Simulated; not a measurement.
Two structures of CH₅Cl₃Si, singlet, reached by relaxing down either side of one saddle point (PBE0-D4/def2-TZVP). Energies are electronic, without zero-point energy. Computed with an electronic-structure code (basis: def2-TZVPP and def2-QZVPP); correlated methods freeze the cores. Extrapolation: Hartree–Fock as exp(−7.88 √X), correlation as X^−2.97. First:

```xyz
10
angstrom
Si -0.3779 0.9433 -1.8782
Cl 1.0048 2.0164 -0.8505
Cl 0.3208 -0.9347 -2.2016
Cl -2.1015 0.8538 -0.8103
H -0.6384 1.5948 -3.1692
H 1.3041 -0.6084 1.3231
C 0.3585 -0.8950 1.7824
H -0.2528 -0.0065 1.9378
H 0.5505 -1.3770 2.7406
H -0.1682 -1.5869 1.1259
```

Second:

```
10
angstrom
Si -0.9229 -0.0420 -0.7080
Cl 2.7459 1.1165 -0.4425
Cl 0.1925 -0.9961 -2.1401
Cl -2.9064 -0.4204 -1.0718
H -0.7179 1.4101 -0.8774
H 3.2036 2.0087 0.3525
C -0.4681 -0.6739 0.9665
H -1.0670 -0.1734 1.7311
H 0.5893 -0.4811 1.1604
H -0.6489 -1.7486 1.0295
```

**Question.** Which bonds change from the first to the second?

**Answer.** SiHCl₃ ([Cl][SiH]([Cl])[Cl]) + CH₄ → CH₄Cl₂Si ([CH3][SiH]([Cl])[Cl]) + HCl; bonds formed: Si1–C7, Cl2–H6; bonds broken: Si1–Cl2, H6–C7.

**Question.** Give the saddle point's structure and its height above each. (Judge from chemistry; the value comes from the calculation.)

**Answer.** The calculation gives: 283.7 kJ/mol above the first and 197.3 kJ/mol above the second (CCSD(T) at an estimated basis limit (MP2 extrapolated from triple and quadruple zeta, plus CCSD(T) − MP2 in triple zeta)).
```tsv
atom	x (Å)	y (Å)	z (Å)
Si1	-0.3131	0.3093	-0.8968
Cl2	2.0035	1.0970	-0.6152
Cl3	0.3107	-1.0147	-2.3035
Cl4	-2.3206	-0.2842	-0.7037
H5	-0.5479	1.7351	-1.1163
H6	0.9113	0.2311	0.4157
C7	0.0418	-0.3877	1.0685
H8	-0.7414	0.1738	1.5711
H9	0.9065	-0.4509	1.7470
H10	-0.2508	-1.4089	0.8332
```

T1 diagnostic: at most 0.010.

Labels in which every atom is bracketed show which atoms are joined, not bond orders.

For scale, one of the runs: CCSD(T)/def2-TZVPP, 269 basis functions, launched by `dft run in.yaml --threads 8 --pin off --events-out ev --progress --plain --max-ram 19148MiB`. Time: 100 s of wall clock on 8 CPU threads of an Arm Neoverse V2; the host was shared. Peak host memory: 6.3 GiB.
